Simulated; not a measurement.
Saddle point of CH2BrF2 (charge -1), closed shell ([CH₂F₂ ([F][CH2][F]) + Br]⁻ → [CH₂BrF ([F][CH2][Br]) + F]⁻; bonds formed: C2–Br4; bonds broken: F1–C2), PBE0-D4/def2-TZVPD structure:

```csv
atom,x (Å),y (Å),z (Å)
F1,-0.1037,-2.0619,0.3710
C2,-0.0080,0.1296,-0.0573
F3,-0.5419,0.0334,-1.2702
Br4,0.3641,2.2315,0.1862
H5,0.9864,-0.2732,0.0232
H6,-0.6969,-0.0594,0.7473
```

Energies are electronic, without zero-point energy. Barriers and step energies count from the start structure reached by relaxing down the imaginary mode; all methods use the PBE0-D4 structures, on which another method's saddle can fall below an end. Basis: def2-TZVPPD, with def2-QZVPPD for the basis limit; cores frozen in the correlated methods. Filled d shells of the heavier atoms are correlated. The def2 sets are not built for correlating such inner shells, so the correlated values are less sure here. B3LYP uses VWN-RPA correlation. Extrapolation: Hartree–Fock as exp(−7.88 √X), correlation as X^−2.97.

```
      method  barrier (kcal/mol)  step energy (kcal/mol)
       SPW92               33.24                   29.38
      PBE-D4               32.33                   29.33
     BLYP-D4               31.09                   29.27
   r2SCAN-D4               36.95                   35.13
      B97M-V                   ?                   37.38
     PBE0-D4               40.56                   35.86
    B3LYP-D4               38.03                   34.67
  r2SCAN0-D4                   ?                   39.41
    BHLYP-D4               45.93                   41.72
CAM-B3LYP-D4               41.69                   36.82
     wB97X-V               42.94                   37.51
     wB97M-V               42.19                   37.56
      B2PLYP               39.68                   35.57
    PBE-QIDH               44.01                   38.40
  RPA on PBE                   ?                   33.79
          HF               57.51                   54.44
         MP2               40.85                   34.49
        CCSD               45.03                   39.08
     CCSD(T)               41.89                   36.24
```

Fill in the withheld barriers. (To be estimated.)

By the calculation: r2SCAN0-D4 42.96; B97M-V 39.42; RPA on PBE 39.26 kcal/mol. Each is the energy of the saddle less that of the start structure, by the same method.

For comparison, the barrier by CCSD(T) at an estimated basis limit (MP2 extrapolated from triple and quadruple zeta, plus CCSD(T) − MP2 in triple zeta) is 42.42 kcal/mol.

No T1 diagnostic of these runs exceeds 0.015.

Labels in which every atom is bracketed show which atoms are joined, not bond orders.

For scale, one of the runs: CCSD(T)/def2-TZVPPD, 208 basis functions, launched by `dft run in.yaml --threads 4 --pin off --events-out ev --progress --plain --max-ram 9574MiB`. Time: 88 s of wall clock on 4 CPU threads of a Oxide Virtual Turin-like; the host was shared. Peak host memory: 3.1 GiB.
